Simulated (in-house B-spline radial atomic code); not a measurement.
# Ionising Hs77+ with different functionals

Computed with a radial B-spline atomic code at the basis-set limit: four-component Dirac-Coulomb Hamiltonian, Fermi nucleus of rms radius 5.96664 fm, spin-restricted, spherical fractional occupations for the functionals. The ionisation energy is the difference of two self-consistent energies, [Ar] 3d10 4s2 4p1 → [Ar] 3d10 4s2, without Breit or QED terms; ε is the level of the shell that loses the electron (mean over j). The electron is taken from both j subshells in proportion to 2j + 1, so the result is a j average, not the step between ground levels.

```tsv
method	rung	ΔSCF (eV)	-ε(4p) (eV)
relativistic LDA	LDA	6433.9	6385.5
BP86	GGA	6447.5	6399.1
OLYP	GGA	6446.8	6399.3
RPBE	GGA	6445.8	6397.4
```

(1) How do they compare with the NIST value?

## Answers

(1) NIST lists 6950 eV ± 120 (tabulated theory, ground level to ground level). Errors run from -516.1 to -502.5 eV. The correlated functionals all miss on the same side by more than they spread, so the cause is common to them (Breit-QED terms, spin polarisation, the choice among j levels, multiplet and fine-structure energies, or a listed next ion that isn't the cheapest removal here) and closeness doesn't rank the functionals.

Cost: 4 timed runs behind this needed 0.52 to 1 s of wall time each, on one thread (processor not recorded).
